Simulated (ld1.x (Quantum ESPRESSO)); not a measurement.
Np (Z = 93) TM: all-electron and pseudo phase curves

| Item | Value |
| --- | --- |
| Element | neptunium (Np) |
| Generator | ld1.x (Quantum ESPRESSO) 7.5 |
| Type | norm-conserving Troullier–Martins (Kleinman–Bylander form) |
| Functional | LDA (PZ) |
| Relativity | scalar-relativistic |
| Frozen core | [Xe] 4f14 5d10 |
| Valence charge | 15 |
| Reference configuration | 5f4 6s2 6p6 6d1 7s0 7p0 (charge +2) |
| Partial waves | 6p (bound): rc 2.95 bohr; 6d (bound): rc 3.05 bohr; 5f (bound): rc 1.40 bohr; 6s (bound): rc 2.50 bohr |
| Local potential | the s channel |
| Core correction | Bessel-smoothed model core inside 1.40 bohr |

The phase is arctan(r·u′/u) with u = r·R(r), unwrapped; energies in Ry, scanned from -7 to 5 Ry. A pole is an energy at which the radial function vanishes at the test radius. The pseudo phase is shifted by a multiple of π to meet the all-electron one at the reference energy, and phase errors are pseudo minus all-electron; the curves can meet again beyond the range given. Levels narrower than the energy grid can be missing from the lists of poles.

```csv
channel,radius (bohr),reference energy (Ry),"poles, all-electron","poles, pseudo",unbroken range about the reference energy with phases within 0.05 rad,phase error 1 Ry above the reference energy (rad)
s,3.32,-4.67,"-4.66, 0.53","-4.66, -0.70, 3.72",below -2.3,-0.003
p,3.32,-2.75,"-2.65, 2.02","-2.65, 1.20",below -1.2,-0.011
d,3.32,-1.07,"-0.47, 4.30","-0.48, 3.49",below 0.7,-0.007
f,3.32,-1.30,"-1.25, 2.14","-1.25, 1.82",below -0.3,-0.047
```

Phases in the f channel:

| E (Ry) | all-electron | pseudo |
| --- | --- | --- |
| -7.00 | 1.452 | 1.452 |
| -6.48 | 1.447 | 1.447 |
| -5.96 | 1.442 | 1.442 |
| -5.44 | 1.435 | 1.435 |
| -4.92 | 1.427 | 1.427 |
| -4.40 | 1.418 | 1.418 |
| -3.88 | 1.406 | 1.406 |
| -3.36 | 1.392 | 1.391 |
| -2.84 | 1.372 | 1.371 |
| -2.32 | 1.342 | 1.341 |
| -1.80 | 1.284 | 1.281 |
| -1.28 | -1.450 | -1.450 |
| -0.76 | -1.881 | -1.894 |
| -0.24 | -2.091 | -2.150 |
| 0.28 | -2.880 | -3.301 |
| 0.80 | -4.218 | -4.382 |
| 1.32 | -4.545 | -4.614 |
| 1.84 | -4.667 | -4.715 |
| 2.36 | -4.741 | -4.786 |
| 2.88 | -4.806 | -4.859 |
| 3.40 | -4.889 | -4.972 |
| 3.92 | -5.056 | -5.262 |
| 4.44 | -5.816 | -6.585 |
| 4.96 | -7.354 | -7.457 |

Time and hardware: the calculation behind this took 6.8 s (wall time) on one thread (processor not recorded).
